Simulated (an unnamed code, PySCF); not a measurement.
1-bromo-1-fluorocyclopropane (C₃H₄BrF), SMILES FC1(Br)CC1. Atoms are numbered in the order given.

```xyz
9

F     -1.5305    -1.0306     0.0000
C     -0.2082    -0.7460     0.0000
Br     0.0980     1.1656     0.0000
C      0.6938    -1.6452     0.7653
C      0.6938    -1.6452    -0.7653
H      1.5496    -1.2100     1.2859
H      0.2114    -2.4855     1.2725
H      1.5496    -1.2100    -1.2859
H      0.2114    -2.4855    -1.2725
```
Charge 0, spin multiplicity 1.

The structure is a stationary point at B3LYP-D3(BJ)/def2-SVP.

Two levels are set side by side: PBE-D3(BJ)/def2-SVP (unnamed code) and B3LYP-D3(BJ)/def2-SVP (unnamed code). Each level has its own optimised geometry; the coordinates shown are those of the second. Frequencies come from the Hessian of PySCF at each geometry. Differences are taken from unrounded values.

```
quantity                            B3LYP-D3(BJ)
----------------------------------  ------------
mean bond length (Å)                       1.351
bond F1–C2 (Å)                             1.353
bond C2–Br3 (Å)                            1.936
bond C2–C4 (Å)                             1.486
bond C2–C5 (Å)                             1.486
bond C4–C5 (Å)                             1.531
bond C4–H6 (Å)                             1.092
bond C4–H7 (Å)                             1.094
bond C5–H8 (Å)                             1.092
bond C5–H9 (Å)                             1.094
highest harmonic wavenumber (cm⁻¹)          3240
mean harmonic wavenumber (cm⁻¹)             1321
zero-point energy (kcal/mol)               39.65
```

Problem. What does PBE-D3(BJ) give, and how far is it from B3LYP-D3(BJ)? (An estimate is asked for; the answer gives what the named calculation found.)

Solution. 
```tsv
quantity	PBE-D3(BJ)	PBE-D3(BJ) minus B3LYP-D3(BJ)
mean bond length (Å)	1.358	0.006
bond F1–C2 (Å)	1.358	0.006
bond C2–Br3 (Å)	1.941	0.005
bond C2–C4 (Å)	1.492	0.006
bond C2–C5 (Å)	1.492	0.006
bond C4–C5 (Å)	1.534	0.004
bond C4–H6 (Å)	1.100	0.008
bond C4–H7 (Å)	1.102	0.008
bond C5–H8 (Å)	1.100	0.008
bond C5–H9 (Å)	1.102	0.008
highest harmonic wavenumber (cm⁻¹)	3178	-62
mean harmonic wavenumber (cm⁻¹)	1285	-36
zero-point energy (kcal/mol)	38.58	-1.07
```

Exact exchange shortens and stiffens bonds; PBE has none. Differences between two approximate levels are no errors against the true value.
